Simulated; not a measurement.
The numbers below are computed, except where a source is named.
Sc3+, configuration [Ne] 3s2 3p5 3d1 (not the ground configuration). Level of theory: non-relativistic Kohn-Sham, PBE, spin-polarised, spherical densities, point nucleus; open shells are filled with parallel spins first (a radial shooting solver on a logarithmic mesh with Libxc functionals).

Local quantities along the radius. ELF = 1/(1 + alpha^2) is the electron localisation function; alpha = (tau - tau_W)/tau_unif compares the Pauli kinetic energy density with that of the uniform gas (summed over spins); -r V(r) is the screened charge that the Kohn-Sham potential of spin up presents (atomic units); r v_xc is r times the local exchange-correlation potential of spin up (hartree bohr); s = |grad rho|/(2 (3 pi^2)^(1/3) rho^(4/3)) is the reduced gradient.

| r (bohr) | ELF | alpha | -r V(r) | r v_xc | s |
|---|---|---|---|---|---|
| 0.002384 | 1.000 | 0.01252 | 20.88 | -0.07574 | 0.3827 |
| 0.002709 | 1.000 | 0.01275 | 20.85 | -0.08131 | 0.3844 |
| 0.003104 | 1.000 | 0.01304 | 20.83 | -0.08799 | 0.3865 |
| 0.003528 | 1.000 | 0.01335 | 20.80 | -0.09508 | 0.3888 |
| 0.004009 | 1.000 | 0.01372 | 20.77 | -0.1030 | 0.3914 |
| 0.004557 | 1.000 | 0.01415 | 20.73 | -0.1119 | 0.3943 |
| 0.005221 | 1.000 | 0.01469 | 20.68 | -0.1226 | 0.3979 |
| 0.005934 | 1.000 | 0.01530 | 20.64 | -0.1337 | 0.4018 |
| 0.006744 | 1.000 | 0.01602 | 20.58 | -0.1462 | 0.4063 |
| 0.007665 | 1.000 | 0.01688 | 20.52 | -0.1599 | 0.4115 |
| 0.008781 | 1.000 | 0.01799 | 20.44 | -0.1761 | 0.4178 |
| 0.009981 | 1.000 | 0.01926 | 20.36 | -0.1929 | 0.4246 |
| 0.01134 | 1.000 | 0.02082 | 20.27 | -0.2112 | 0.4325 |
| 0.01289 | 0.999 | 0.02275 | 20.16 | -0.2312 | 0.4416 |
| 0.01477 | 0.999 | 0.02534 | 20.04 | -0.2541 | 0.4529 |
| 0.01679 | 0.999 | 0.02845 | 19.91 | -0.2772 | 0.4652 |
| 0.01908 | 0.999 | 0.03246 | 19.75 | -0.3017 | 0.4795 |
| 0.02169 | 0.999 | 0.03771 | 19.58 | -0.3274 | 0.4961 |
| 0.02484 | 0.998 | 0.04524 | 19.38 | -0.3556 | 0.5167 |
| 0.02824 | 0.997 | 0.05500 | 19.17 | -0.3825 | 0.5394 |
| 0.03209 | 0.995 | 0.06864 | 18.93 | -0.4092 | 0.5658 |
| 0.03648 | 0.992 | 0.08818 | 18.67 | -0.4350 | 0.5964 |
| 0.04179 | 0.986 | 0.1192 | 18.36 | -0.4604 | 0.6338 |
| 0.0475 | 0.974 | 0.1638 | 18.04 | -0.4815 | 0.6735 |
| 0.05398 | 0.949 | 0.2328 | 17.69 | -0.4990 | 0.7165 |
| 0.06135 | 0.896 | 0.3414 | 17.31 | -0.5123 | 0.7597 |
| 0.07029 | 0.784 | 0.5245 | 16.88 | -0.5217 | 0.7981 |
| 0.07989 | 0.618 | 0.7857 | 16.43 | -0.5268 | 0.8136 |
| 0.0908 | 0.438 | 1.133 | 15.95 | -0.5289 | 0.7897 |
| 0.1032 | 0.310 | 1.491 | 15.43 | -0.5289 | 0.7096 |
| 0.1182 | 0.259 | 1.693 | 14.84 | -0.5337 | 0.5691 |
| 0.1344 | 0.285 | 1.582 | 14.27 | -0.5616 | 0.4275 |
| 0.1527 | 0.384 | 1.266 | 13.70 | -0.6213 | 0.3285 |
| 0.1736 | 0.535 | 0.9324 | 13.10 | -0.6946 | 0.2930 |
| 0.1989 | 0.689 | 0.6721 | 12.44 | -0.7676 | 0.3135 |
| 0.226 | 0.785 | 0.5230 | 11.80 | -0.8232 | 0.3692 |
| 0.2569 | 0.835 | 0.4441 | 11.14 | -0.8603 | 0.4489 |
| 0.292 | 0.850 | 0.4205 | 10.48 | -0.8745 | 0.5493 |
| 0.3345 | 0.823 | 0.4632 | 9.792 | -0.8612 | 0.6800 |
| 0.3802 | 0.724 | 0.6177 | 9.149 | -0.8226 | 0.8216 |
| 0.4321 | 0.491 | 1.018 | 8.518 | -0.7690 | 0.9506 |
| 0.4911 | 0.228 | 1.841 | 7.899 | -0.7112 | 0.9701 |
| 0.5626 | 0.122 | 2.683 | 7.228 | -0.6347 | 0.7331 |
| 0.6395 | 0.164 | 2.258 | 6.729 | -0.6995 | 0.3986 |
| 0.7268 | 0.377 | 1.286 | 6.310 | -0.8433 | 0.2478 |
| 0.826 | 0.659 | 0.7193 | 5.856 | -0.9349 | 0.2824 |
| 0.9464 | 0.806 | 0.4906 | 5.394 | -1.006 | 0.4052 |
| 1.076 | 0.842 | 0.4338 | 4.989 | -1.030 | 0.5541 |
| 1.222 | 0.829 | 0.4546 | 4.628 | -1.009 | 0.7327 |
| 1.389 | 0.773 | 0.5413 | 4.316 | -0.9456 | 0.9577 |
| 1.592 | 0.649 | 0.7352 | 4.034 | -0.8376 | 1.279 |
| 1.809 | 0.456 | 1.091 | 3.815 | -0.7163 | 1.702 |
| 2.056 | 0.239 | 1.784 | 3.656 | -0.6104 | 2.307 |
| 2.337 | 0.091 | 3.168 | 3.559 | -0.5404 | 3.193 |
| 2.677 | 0.025 | 6.205 | 3.493 | -0.4861 | 4.624 |
| 3.043 | 0.007 | 12.04 | 3.427 | -0.4244 | 6.727 |
| 3.459 | 0.002 | 23.80 | 3.345 | -0.3444 | 10.12 |
| 3.931 | 0.000 | 48.85 | 3.257 | -0.2569 | 15.97 |
| 4.504 | 0.000 | 114.8 | 3.171 | -0.1714 | 27.83 |
| 5.119 | 0.000 | 293.2 | 3.107 | -0.1074 | 50.84 |

On this mesh the ELF has minima near r = 0.12, 0.56 bohr, which separate the shells, and maxima near 0.29 (0.85), 1.1 (0.84).

The run behind this took 0.18 s of wall time on one thread (processor not recorded).
